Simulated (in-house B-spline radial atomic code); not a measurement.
Ionisation energies along the 4-electron series, configuration [He] 2s2, as differences of self-consistent energies. NIST's values go from ground level to ground level; the uncertainty of those that are theory runs from under 0.1 % in few-electron ions to several per cent in heavy many-electron ones. Computed with a B-spline radial code for spherical atoms: non-relativistic Hartree-Fock, average of the configuration, point nuclei.

For ions that NIST doesn't list, the configuration is carried over from the isoelectronic series.

This level leaves out relativity, spin-orbit splitting included, which matters for heavy ions.

```
   ion  configuration after  ionisation energy (eV)  IE/(q+1)² (eV)  -ε less Coulomb ΔSCF (eV)  tabulated value (eV)  computed minus tabulated (eV)
 No98+             [He] 2s1                 33879.2          3.4567                    0.27985                 42100                          -8221
 Lr99+             [He] 2s1                       ?               ?                          ?                     ?                              ?
Rf100+             [He] 2s1                 35250.7          3.4556                    0.27983                 44300                          -9049
Db101+             [He] 2s1                 35946.7          3.4551                    0.27982                 45400                          -9453
Sg102+             [He] 2s1                       ?               ?                          ?                     ?                              ?
Bh103+             [He] 2s1                 37359.1          3.4541                    0.27981                 47800                         -10441
Hs104+             [He] 2s1                 38075.4          3.4536                     0.2798                 49000                         -10925
Mt105+             [He] 2s1                 38798.6          3.4531                    0.27979                 50300                         -11501
Ds106+             [He] 2s1                 39528.6          3.4526                    0.27978                 51600                         -12071
Rg107+             [He] 2s1                 40265.4          3.4521                    0.27977                     -                              -
Cn108+             [He] 2s1                 41009.0          3.4516                    0.27977                     -                              -
Fl110+             [He] 2s1                       ?               ?                          ?                     -                              -
Mc111+             [He] 2s1                 43280.6          3.4503                    0.27975                     -                              -
Lv112+             [He] 2s1                 44051.5          3.4499                    0.27974                     -                              -
Ts113+             [He] 2s1                 44829.1          3.4495                    0.27973                     -                              -
Og114+             [He] 2s1                 45613.5           3.449                    0.27972                     -                              -
```

(1) Fill in the row of Lr99+.

(2) Fill in the row of Sg102+.

(3) Fill in the row of Fl110+.

## Answers

(1) ionisation energy (eV): 34561.5; IE/(q+1)² (eV): 3.4562; -ε less Coulomb ΔSCF (eV): 0.27984; tabulated value (eV): 43200; computed minus tabulated (eV): -8638.

(2) ionisation energy (eV): 36649.5; IE/(q+1)² (eV): 3.4546; -ε less Coulomb ΔSCF (eV): 0.27981; tabulated value (eV): 46600; computed minus tabulated (eV): -9951.

(3) ionisation energy (eV): 42516.6; IE/(q+1)² (eV): 3.4507; -ε less Coulomb ΔSCF (eV): 0.27975.

Run times: 32 timed runs behind this needed 0.01 to 0.05 s of wall time each (median 0.02 s), on one thread (processor not recorded).
